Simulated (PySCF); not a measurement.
Work out the structure from these simulated measurements.

Elements present: C, F, Ge and H. Monoisotopic mass: 199.9868 u.

- Dipole: 1.88 D [B3LYP/def2-SVPD]
- Rotational structure: rotational constants A, B, C: 2.184, 0.485, 0.443 GHz [PBE0-D3(BJ)/def2-SVP]
- 13C NMR: chemical shifts (computed TMS as zero) by class: 146.1 (1 C), 136.2 (1 C), 122.5 (1 C), 44.3 (1 C), 24.5 (1 C) ppm [GIAO PBE/pcSseg-1]
- Triplet: lowest triplet excitation (Tamm–Dancoff): 4.08 eV [TDA B3LYP/def2-SVPD]
- Polarisability: 96.6 au [B3LYP/def2-SVPD]
- Valence photoelectron: vertical ionisation energy: 9.19 eV [ΔSCF B3LYP/def2-SVPD]
- UV, first state: lowest singlet excitation: 6.18 eV (201 nm, f = 0.064) [TDDFT B3LYP/def2-SVPD]

The electronic properties come from PySCF, for the isolated species, density fitting. Levels stand in brackets. The structure is a single PBE0-D3(BJ)/def2-SVP conformer in the gas phase; no vibrational or solvent corrections. Relativistic effects, spin–orbit coupling among them, are left out although an element past zinc is present. NMR values are class means; diastereotopic atoms form classes of their own.

Question: Which formula fits the mass and the elements?

Answer: C5H9F3Ge (calculated 199.9868). No other formula that holds each of these elements comes within 0.0003 u with a fitting electron parity and a possible valence count.

Question: Give a SMILES that accounts for the data.

Answer: Numbering: `[CH2:1]=[C:2]([CH2:3][GeH3:4])[CH2:5][C:6]([F:7])([F:8])[F:9]`. 5 carbons fall into 5 classes; from least to most shielded: fully substituted alkene carbon [C2] (146.1 ppm), CF3 carbon [C6] (136.2 ppm), terminal =CH2 carbon [C1] (122.5 ppm), allylic carbon [C5] (44.3 ppm), sp3 carbon bound to germanium [C3] (24.5 ppm). The first electron is taken from the HOMO, whose largest Löwdin shares are 0.34 on the terminal =CH2 carbon, 0.27 on the fully substituted alkene carbon, 0.12 on the sp3 carbon bound to germanium and 0.08 on the germanium bonded to C and 3 H. The optimised geometry has point group C1 and is an asymmetric top. Structure: `C=C([CH2][GeH3])CC(F)(F)F`. Computed isomers that give other values at the same levels: `CC1(C(F)(F)F)[CH2][GeH2][CH2]1` (13C chemical shifts (computed TMS as zero) by class: 141.2 (1 C), 50.8 (1 C), 28.6 (1 C), 26.2 (2 C) ppm); `FC(F)(F)[C@@H]1C[CH2][GeH2][CH2]1` (13C chemical shifts (computed TMS as zero) by class: 138.6 (1 C), 50.8 (1 C), 32.6 (1 C), 12.3 (1 C), 12.1 (1 C) ppm). The assignments are read from this structure; whether some other isomer fits the data as well wasn't checked. NMR values of atoms bound to Ge lack the spin–orbit term that these neighbours bring.

Conformer computed: `[CH2:1]=[C:2]([CH2:3][GeH3:4])[CH2:5][C:6]([F:7])([F:8])[F:9]`: C1–C2–C3–Ge4 99°, C1–C2–C5–C6 98°, C2–C5–C6–F7 179°.

Wall times with 18 atoms in the input: PBE/pcSseg-1 NMR shielding (3 runs), 60 to 63 s each; TDDFT B3LYP/def2-SVPD, 3.4 min; PBE0-D3(BJ)/def2-SVP geometry optimisation, 4 min. They ran on one thread of Arm Neoverse V1. The times give a sense of scale, and aren't a controlled comparison. The hosts were shared with other jobs.
